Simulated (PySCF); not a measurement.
Predicted spectroscopic data

Computational details: GIAO PBE0/pcSseg-1 shieldings, structure optimised with GFN2-xTB, in PySCF (non-relativistic Hamiltonian, no solvent model, equivalent nuclei averaged, a single conformation).

Shifts are taken against calculated references (same method and geometry level): ¹H (σref 31.72), ¹³C (σref 186.93) against TMS. Where no couplings were computed, multiplicities follow the n + 1 count of equivalent neighbours, and m marks all less simple cases (inequivalent or close neighbours, rings, F or P nearby). Shifts are as computed. Against solution values, carbons near 30 ppm lie about +3 ppm off and those near 130 ppm about +5 ppm. Of 1211 compounds with measured shifts, 218 miss one by over three times the rms of a fit or turn the order of signals round; such compounds aren't used in these exercises. OH and NH positions are gas-phase values without hydrogen bonding to other molecules.

Compound 1 (C8H11NO). ¹H NMR (400 MHz, computed): δ 7.30 (m, 1H), 6.98 (m, 1H), 6.60 (m, 1H), 6.18 (m, 1H), 5.51 (m, 1H), 5.48 (m, 1H), 3.73 (m, 1H), 2.13 (br s, 1H), 1.30 (d, 3H). ¹³C{¹H} NMR (computed): δ 152.0 (CH), 147.2 (CH), 142.3 (C), 126.0 (CH), 120.3 (CH2), 110.4 (CH), 54.2 (CH), 15.5 (CH3). Structure: `[C@H](C=C)(C)NC1=COC=C1`.

Compound 2 (C5H8OSi). ¹H NMR (400 MHz, computed): δ 6.72 (s, 1H), 5.97 (br s, 1H), 5.61 (br s, 1H), 5.30 (s, 2H), 1.86 (s, 3H). ¹³C{¹H} NMR (computed): δ 159.8, 153.2, 124.9, 123.2, 12.0. Structure: `CC1=CO[SiH2]C1=C`.

Of two timed runs behind this (PBE0/pcSseg-1 NMR shielding; inputs of 15 to 21 atoms), the shorter took 17 s of wall time and the longer 57 s, on one thread of AMD EPYC 9R45 (where recorded). Some hosts were shared with other jobs, which can slow a run.
